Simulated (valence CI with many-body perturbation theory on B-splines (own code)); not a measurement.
**Ts⁹³⁺: one-electron terms**

Computed by valence CI with perturbative core correlation (CI+MBPT): six valence electrons over a frozen Dirac-Fock core [Ar], a basis of 7 s, 7 p, 8 d, 6 f, 4 g, 1 h functions for each j, with the one-electron correlation potential Σ1 (screened to all orders), the two-electron term Σ2, the three-electron term Σ3, Breit, model QED; selected single and double excitations, second order for the rest, scaled by the run's own slope (own B-spline code, finite nucleus).

The last digits are not significant, and no measured levels were compared; by estimate large intervals hold to a few tenths of a per cent, small ones and those within an open d or f shell to about a per cent. The list stops below the first excitations out of the core. Only levels of the ground parity were solved; by the run's estimate the other parity begins above the list, which can be wrong where configurations are misplaced. The start configuration was taken from a lighter ion of the sequence.

These are the spectroscopic orbitals of the CI (the correlating ones are not listed), shaped by the core and the other valence electrons. h is the expectation value of the core's Dirac-Fock operator, without the valence repulsion; Σ1 is computed up to l = 3 at one energy for each symmetry, that of its lowest orbital but kept below the first core excitation, so for empty shells it is not the orbital's own correlation shift; Breit and QED include the response of the core, and the two lowest orbitals of each symmetry also the frequency dependence of Breit exchange, which makes a step in that column.

```tsv
Orbital	h (hartree)	Σ1 (cm⁻¹)	Breit (cm⁻¹)	QED (cm⁻¹)	⟨r⟩ (bohr)
4s1/2	-400.77	-11268	113328	79208	0.1895
5s1/2	-243.2	-4092	52351	38217	0.3135
6s1/2	-162.98	-2011	27864	21050	0.4699
4p1/2	-394.53	-13503	178558	22446	0.1828
5p1/2	-240.14	-5027	84586	10872	0.3080
6p1/2	-161.26	-2518	44286	6003	0.4657
4p3/2	-340.22	-9296	64023	21271	0.2150
5p3/2	-213.68	-3778	32416	10929	0.3482
6p3/2	-146.45	-1955	22527	6249	0.5143
3d3/2	-606.06	-25837	173065	-4981	0.09338
4d3/2	-332.03	-12789	65777	-294	0.1988
5d3/2	-209.66	-5178	32921	102	0.3353
3d5/2	-582.23	-16436	92261	4646	0.09938
4d5/2	-322.39	-10683	36617	3059	0.2062
5d5/2	-204.79	-4179	18510	1733	0.3443
4f5/2	-315.68	-28663	14214	-2527	0.1799
5f5/2	-201.66	-11128	6508	-1205	0.3198
4f7/2	-311.9	-17977	4359	-388	0.1835
5f7/2	-199.67	-7080	2295	-116	0.3240
5g7/2	-197.9		1282	-451	0.2864
5g9/2	-196.85		204	110	0.2887
```

Among the shells of the start configuration 3d6, Σ1 is largest in size for 3d3/2, where it is 0.019 % of h.

Lowest root of each symmetry, sizes in configuration state functions:

```
J  Parity  Roots  Reference  Variational  Second order  Change by selected CI (cm⁻¹)  Change by second order (cm⁻¹)
0    even      2         26        12974         47179                        -49505                             -7
2    even      2         86        29737        156218                        -43524                           -103
4    even      2         77        29375        187724                        -41223                           -173
```

Cost: the run behind this took 69 s (wall time) on one thread of Intel Xeon at 2.3 GHz. The host was shared with other jobs.
